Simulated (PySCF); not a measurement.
**Computed structure and properties of Ho(CH3)3**

System: Ho(CH3)3 (singlet in the valence; each metal's 4f electrons, 10 of them, lie in its core potential, out of spins and levels); start: displaced along the imaginary mode (C3). Method: PySCF 2.14.0, RKS B3LYP, Ho lcecp-1-SVP with ECP56, C def2-SVP, H def2-SVP; non-relativistic Hamiltonian with scalar-relativistic core potentials where named; density fitting; no spin-orbit coupling.

Input of the relaxation:

```python
mol = gto.M(atom='''
Ho     0.00000    -0.00000     0.02718
C      2.39627    -0.01098    -0.09804
H      2.80427     0.63945    -0.91183
H      2.84994     0.38681     0.84662
H      2.84686    -1.02406    -0.25000
C     -1.18863     2.08072    -0.09804
H     -1.95591     2.10884    -0.91183
H     -1.75996     2.27471     0.84662
H     -0.53657     2.97748    -0.25000
C     -1.20764    -2.06974    -0.09804
H     -0.84836    -2.74829    -0.91183
H     -1.08998    -2.66152     0.84662
H     -2.31029    -1.95342    -0.25000''',
    basis={'Ho': 'lcecp-1-SVP', 'C': 'def2-SVP', 'H': 'def2-SVP'},
    ecp={'Ho': 'lcecp-1-SVP'},
    charge=0, spin=0)
mf = dft.RKS(mol, xc='B3LYP')
mf.grids.atom_grid = (50, 194)  # f atoms: unpruned, at least (60, 302)
mf = mf.density_fit()  # fitting sets: Ho AutoAux, C def2-universal-JKFIT, H def2-universal-JKFIT
mf.conv_tol = 1e-08; mf.max_cycle = 55
mf.kernel(dm0)  # dm0: converged density of the start geometry
# quasi-Newton relaxation in Cartesian coordinates to a largest gradient under 0.00045 Eh/bohr, steps kept in the point group
```

Run from Python with OMP_NUM_THREADS=2; the lines above give its settings. Where DIIS fails, smearing, a level shift and second-order steps follow.
It took 100 s on 2 threads of Arm Neoverse V1 (shared host), from the converged density of the start.

Course of the relaxation:

```csv
step,energy above end (eV),largest force component within the symmetry (eV/Å)
0,0.1270,0.325
1,0.1101,0.089
2,0.1048,0.107
3,0.0981,0.118
4,0.0899,0.118
5,0.0809,0.101
6,0.0647,0.289
7,0.0558,0.077
12,0.0080,0.119
13,0.0025,0.108
14,0.0008,0.070
15,0.0005,0.060
16,0.0001,0.009
17,0.0000,0.021
```
(The steps between are left out.)

Relaxed geometry (C3):

```xyz
13

Ho    0.0000    0.0000    0.8014
C     2.2134   -0.0051   -0.0430
H     2.2881    0.6789   -0.9123
H     2.9823    0.3372    0.6809
H     2.5358   -1.0036   -0.3969
C    -1.1023    1.9194   -0.0430
H    -1.7320    1.6421   -0.9123
H    -1.7832    2.4142    0.6809
H    -0.3988    2.6978   -0.3969
C    -1.1111   -1.9144   -0.0430
H    -0.5561   -2.3210   -0.9123
H    -1.1992   -2.7514    0.6809
H    -2.1370   -1.6943   -0.3969
```

| contact | Å |
| --- | --- |
| Ho1–C2 (CH3) | 2.369 |
| Ho1–C6 (CH3) | 2.369 |
| Ho1–C10 (CH3) | 2.369 |

On the finer grid (75, 302):

| Item | Value |
| --- | --- |
| HOMO | -5.97 eV |
| LUMO | -2.01 eV |
| Dipole about the centre of mass | 4.24 D |
| Set of Mulliken populations of Ho1 outside the core potential | s 2.53, p 6.24, d 1.22, f 0.02 |
| D3(BJ) dispersion energy (not in the energies) | -0.398 eV |

```csv
atom,Mulliken (e),Löwdin (e),spin (e)
Ho1,0.99,0.70,0.00
C2,-0.43,-0.36,0.00
H3,0.04,0.05,0.00
H4,0.02,0.04,0.00
H5,0.04,0.04,0.00
C6,-0.43,-0.36,0.00
H7,0.04,0.05,0.00
H8,0.02,0.04,0.00
H9,0.04,0.04,0.00
C10,-0.43,-0.36,0.00
H11,0.04,0.05,0.00
H12,0.02,0.04,0.00
H13,0.04,0.04,0.00
```

The 4f levels lie in the core potential and are missing. Their spin isn't counted.

On the grid (50, 194), as all that follows. Harmonic modes: a minimum within the noise of the softest modes; lowest 11 cm⁻¹ (negative: unstable), highest 3060 cm⁻¹, zero-point energy 2.672 eV.

Taking off one CH3 (charge -1, singlet; the rest: singlet) in vacuum, both parts rigid, costs 9.48 eV; the small basis without counterpoise inflates it. Most of it is the attraction of opposite charges; other ways to part are cheaper, and one spin state was tried for the rest.

Rigid scan of CH3 along the line from its metal:

```csv
distance to C2 (Å),energy (eV)
2.07,0.574
2.17,0.224
2.27,0.049
2.37,0.000
2.47,0.039
2.57,0.138
2.77,0.445
3.07,1.010
3.47,1.749
3.97,2.509
```

One start shape was tried, so this needn't be the lowest isomer.

An lcecp potential fixes the number of 4f electrons, so in runs with it no electron can move into or out of that shell.
